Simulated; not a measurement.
Reactions of `O=[C](S)[SbH2]`.

Gas-phase electronic energies from the program, PBE0-D4/def2-TZVP geometries. CCSD(T)/CBS is the MP2 limit (def2-TZVPP, def2-QZVPP) plus CCSD(T) − MP2 in def2-TZVPP, frozen cores. This one scheme is used for every species. Functionals use def2-TZVPP. B3LYP here is the variant with VWN-RPA as its local correlation; programs differ in this. Elements past krypton have def2 core potentials. For Ga, I, Sb outer-core shells are correlated without core-valence functions, which leaves a few kJ/mol of doubt a bond. Scalar relativity is left out up to krypton. One conformer a species, not always the lowest.

```
                                                                             reaction  CCSD(T)/CBS(def2) (kcal/mol)
                         `O=[C](S)[SbH2]` + `[SiH3]S` → `[SH][SbH2]` + `O=C([SiH3])S`                           1.7
`O=[C](S)[SbH2]` + `[CH3][AlH][O]C[SiH3]` → `[SiH3]C[O][SbH2]` + `[CH3][AlH][C](=O)S`                          31.6
          `O=[C](S)[SbH2]` + `[BH2][AlH][SiH3]` → `[BH2][AlH][SbH2]` + `O=C([SiH3])S`                         -16.1
              `O=[C](S)[SbH2]` + `[CH3][AlH][I]` → `[SbH2][I]` + `[CH3][AlH][C](=O)S`                          14.0
                                         `O=[C](S)[SbH2]` + NH₃ → `NC(=O)S` + stibine                          -4.5
  `O=[C](S)[SbH2]` + `C[SiH]([SiH3])[SiH3]` → `C[SiH]([SiH3])[SbH2]` + `O=C([SiH3])S`                             ?
                    `O=[C](S)[SbH2]` + `CC[O][GaH2]` → `[GaH2][O][SbH2]` + `CCC(=O)S`                             ?
```

(1) Fill in the missing values. (An estimate is asked.)

Largest T1 diagnostic: 0.017, for `O=C([SiH3])S`.

Answers

(1) The calculation gave: `O=[C](S)[SbH2]` + `C[SiH]([SiH3])[SiH3]` → `C[SiH]([SiH3])[SbH2]` + `O=C([SiH3])S`: -10.1 kcal/mol; `O=[C](S)[SbH2]` + `CC[O][GaH2]` → `[GaH2][O][SbH2]` + `CCC(=O)S`: -24.5 kcal/mol.

Wall-clock times of runs on species here (4 to 14 atoms): PBE0-D4/def2-TZVPP single point (19 runs), 0.35 to 8 s each; MP2/def2-QZVPP single point (17 runs), 5.5 to 54 s each; PBE0-D4/def2-TZVP relaxation (19 runs), 1.9 s to 2.2 min each; PBE0-D4/def2-TZVP vibrational analysis (16 runs), 3.5 s to 5.2 min each. They ran on 2 to 4 threads of various AMD EPYC, Arm Neoverse and Intel Xeon processors (where recorded). Some hosts were shared, and the program was a development build.
